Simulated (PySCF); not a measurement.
H5PSi, charge +1, doublet, at a GFN2-xTB geometry (a state made from the parent by changing its charge; the spin is typed, not shown lowest); PBE0/cc-pVDZ (PySCF).

Starting point, a job that works:

Input for PySCF:
```python
from pyscf import gto, scf, dft

mol = gto.Mole()
mol.atom = '''
    Si   -1.19553190    0.13092631    0.11594985
    P     1.14738417   -0.11087790   -0.17090010
    H    -1.66185324   -0.91776619   -0.78486695
    H    -1.35575298    1.51775643   -0.30773847
    H    -1.30606733   -0.13546430    1.55078051
    H     1.79188379   -1.32956783   -0.01463819
    H     2.05847381    0.69524216    0.49666658
'''
mol.basis = 'cc-pvdz'
mol.charge = 1
mol.spin = 1
mol.verbose = 4
mol.build()

mf = dft.UKS(mol)
mf.xc = 'pbe0'
mf.kernel()
mf.analyze()
```

It converges to -633.24939 Eh.

Edit:
```diff
 mf.xc = 'pbe0'
+mf.max_cycles = 200
+mf.conv_tol = 1e-2
 mf.kernel()
```

Question: What happens when this is run?

Answer: mf.max_cycles is no attribute (max_cycle is), and conv_tol is loose. The run ends without an error and gives nearly the same energy, 79.6 µEh from the correct input's -633.24939 Eh.

Edit:
```diff
 mf.xc = 'pbe0'
+mf.max_cycle = 4
 mf.kernel()
```

Question: What does the program do after this edit?

Answer: max_cycle is too small for the SCF. The run doesn't converge: `SCF not converged.`.

Edit:
```diff
 mf.xc = 'pbe0'
-mf.kernel()
-mf.analyze()
+mf.kernel
+print('E =', mf.e_tot)
```

Question: What does the program do after this edit?

Answer: mf.kernel was named but not called. No SCF is run; the script ends without an error and prints an energy of 0.

Edit:
```diff
-mf = dft.UKS(mol)
+mf = dft.RKS(mol)
 mf.xc = 'pbe0'
```

Question: What does the program do after this edit?

Answer: A restricted method was typed for an open shell. The run ends without an error, but with the result of another method (restricted open-shell): -633.24793 Eh against -633.24939 Eh for the correct input (0.92 kcal/mol).
